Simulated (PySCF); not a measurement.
Molfile (atoms numbered from 1):
```
C2H3BN2
     RDKit          3D

  8  7  0  0  0  0  0  0  0  0999 V2000
    1.9178    0.1938   -0.4107 C   0  0  0  0  0  0  0  0  0  0  0  0
    0.8568   -0.1061   -0.1005 N   0  0  0  0  0  0  0  0  0  0  0  0
   -0.5687   -0.5229    0.3214 B   0  0  0  0  0  0  0  0  0  0  0  0
   -1.5293    0.6656   -0.0516 C   0  0  0  0  0  0  0  0  0  0  0  0
   -2.2368    1.5424   -0.3269 N   0  0  0  0  0  0  0  0  0  0  0  0
    2.9192    0.4766   -0.7035 H   0  0  0  0  0  0  0  0  0  0  0  0
   -0.5012   -0.7255    1.5213 H   0  0  0  0  0  0  0  0  0  0  0  0
   -0.8022   -1.5420   -0.3048 H   0  0  0  0  0  0  0  0  0  0  0  0
  1  2  3  0
  2  3  1  0
  3  4  1  0
  4  5  3  0
  1  6  1  0
  3  7  1  0
  3  8  1  0
M  CHG  2   2   1   3  -1
M  END
```

Geometry: PBE0-D3(BJ)/def2-SVP; GIAO shifts from PySCF 2.14.0 with density-fitted response routines, gas phase, non-relativistic, averaged over equivalent atoms.

At PBE0/6-311+G(2d,p) (153 basis functions, 10 s wall time on 1 thread of an Arm Neoverse V1, shared host):
```json
{"atoms": "C4", "δ (ppm)": "128.4"}
{"atoms": "C1", "δ (ppm)": "107.2"}
{"atoms": "N5", "δ (ppm)": "324.5"}
{"atoms": "N2", "δ (ppm)": "224.1"}
{"atoms": "B3", "δ (ppm)": "-35.1"}
{"atoms": "H6", "δ (ppm)": "4.39"}
{"atoms": "H7/H8", "δ (ppm)": "2.86"}
```

δ = σ(ref) − σ, references computed at the same level: TMS for $^{13}$C (σ = 186.44 ppm) and $^{1}$H (σ = 31.51 ppm); $^{15}$N (σ = 261.88 ppm) against NH3; $^{11}$B (σ = 102.42 ppm) vs BF3·OEt2.

Task: Predict the values at B97-2/pcSseg-2 on the same geometry.

Result: 
```csv
atoms,δ at B97-2/pcSseg-2,change
C4,130.2,+1.8
C1,108.2,+1.0
N5,328.7,+4.2
N2,226.8,+2.7
B3,-33.8,+1.3
H6,4.33,-0.06
H7/H8,2.65,-0.21
```

Referencing at the same level of theory: $^{13}$C (183.46 ppm), $^{1}$H (31.36 ppm) vs TMS; $^{15}$N (259.60 ppm) against NH3; BF3·OEt2 for $^{11}$B (100.12 ppm).

The largest change is at N5 (nitrile nitrogen). Cost: 222 basis functions, 16 s wall time on 1 thread of an Arm Neoverse V1, shared host.

A carbon bonded to boron is broadened by the quadrupolar boron nucleus and is often missing from a measured spectrum. Experimental scales use liquid or dissolved standards, which lie at an offset from isolated NH3 (liquid NH3: subtract about 20 ppm). Unscaled 15N shifts of sp2 nitrogen often come out too high even then, by a few to some tens of ppm.
